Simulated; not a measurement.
Computed order of ionisation of nickel. At each step one electron was removed from each of the four highest sub-shells of the ion before, moves of one valence electron (up to charge 6) and the configuration listed by NIST were tried, and the lowest configuration was kept. Code: a radial shooting solver on a logarithmic mesh with Libxc functionals. Model: Dirac Kohn-Sham, relativistic LDA (MacDonald-Vosko exchange, VWN5 correlation), spin-unpolarised, spherical densities, finite nucleus; Fermi nuclear charge, rms radius of each element as measured or else 0.836 A^(1/3) + 0.57 fm. Sub-shells are occupied by j as written (lower j first in brackets).

[
 {"species": "Ni", "lowest configuration found": "[Ar] 3d(3/2: 4, 5/2: 5) 4s1", "NIST configuration": "[Ar] 3d(3/2: 4, 5/2: 4) 4s2 lies 1.565 eV higher", "margin to the next tried (eV)": "0.932", "IE (eV)": "8.167", "NIST IE (eV)": "7.640", "kind": "exp."},
 {"species": "Ni+", "lowest configuration found": "[Ar] 3d(3/2: 4, 5/2: 5)", "NIST configuration": "same", "margin to the next tried (eV)": "2.977", "IE (eV)": "20.605", "NIST IE (eV)": "18.169", "kind": "exp."},
 {"species": "Ni2+", "lowest configuration found": "[Ar] 3d(3/2: 4, 5/2: 4)", "NIST configuration": "same", "margin to the next tried (eV)": "0.247", "IE (eV)": "37.694", "NIST IE (eV)": "35.19", "kind": "exp."},
 {"species": "Ni3+", "lowest configuration found": "[Ar] 3d(3/2: 4, 5/2: 3)", "NIST configuration": "same", "margin to the next tried (eV)": "0.272", "IE (eV)": "57.746", "NIST IE (eV)": "54.9", "kind": "semi-emp."},
 {"species": "Ni4+", "lowest configuration found": "[Ar] 3d(3/2: 4, 5/2: 2)", "NIST configuration": "same", "margin to the next tried (eV)": "0.300", "IE (eV)": "80.322", "NIST IE (eV)": "76.1", "kind": "semi-emp."},
 {"species": "Ni5+", "lowest configuration found": "[Ar] 3d(3/2: 4, 5/2: 1)", "NIST configuration": "same", "margin to the next tried (eV)": "0.329", "IE (eV)": "105.14", "NIST IE (eV)": "108", "kind": "semi-emp."},
 {"species": "Ni6+", "lowest configuration found": "[Ar] 3d(3/2: 4, 5/2: 0)", "NIST configuration": "same", "margin to the next tried (eV)": "0.359", "IE (eV)": "132.41", "NIST IE (eV)": "132", "kind": "theory"},
 {"species": "Ni7+", "lowest configuration found": "[Ar] 3d(3/2: 3, 5/2: 0)", "NIST configuration": "same", "margin to the next tried (eV)": "64.000", "IE (eV)": "161.27", "NIST IE (eV)": "162", "kind": "theory"},
 {"species": "Ni8+", "lowest configuration found": "[Ar] 3d(3/2: 2, 5/2: 0)", "NIST configuration": "same", "margin to the next tried (eV)": "63.772", "IE (eV)": "191.96", "NIST IE (eV)": "193.2", "kind": "semi-emp."},
 {"species": "Ni9+", "lowest configuration found": "[Ar] 3d(3/2: 1, 5/2: 0)", "NIST configuration": "same", "margin to the next tried (eV)": "63.248", "IE (eV)": "224.40", "NIST IE (eV)": "224.7", "kind": "semi-emp."},
 {"species": "Ni10+", "lowest configuration found": "[Ar]", "NIST configuration": "same", "margin to the next tried (eV)": "62.420", "IE (eV)": "319.80", "NIST IE (eV)": "320", "kind": "semi-emp."},
 {"species": "Ni11+", "lowest configuration found": "[Ne] 3s2 3p(1/2: 2, 3/2: 3)", "NIST configuration": "same", "margin to the next tried (eV)": "3.142", "IE (eV)": "353.14", "NIST IE (eV)": "351.6", "kind": "semi-emp."},
 {"species": "Ni12+", "lowest configuration found": "[Ne] 3s2 3p(1/2: 2, 3/2: 2)", "NIST configuration": "same", "margin to the next tried (eV)": "3.277", "IE (eV)": "387.30", "NIST IE (eV)": "384.5", "kind": "semi-emp."},
 {"species": "Ni13+", "lowest configuration found": "[Ne] 3s2 3p(1/2: 2, 3/2: 1)", "NIST configuration": "same", "margin to the next tried (eV)": "3.416", "IE (eV)": "422.24", "NIST IE (eV)": "429", "kind": "semi-emp."}
]

Reference values: NIST Atomic Spectra Database (exp. = measured, semi-emp. = semi-empirical, theory = theoretical value adopted there). Spin polarisation and multiplet splitting are left out, so open shells lie too high by an amount that depends on their filling.

Beside tabulated values, note that spin-unpolarised runs miss the spin-polarisation part of the exchange energy of open shells.

Run times: 15 timed runs behind this took 0.05 to 0.11 s of wall time each (median 0.07 s), on one thread (processor not recorded).
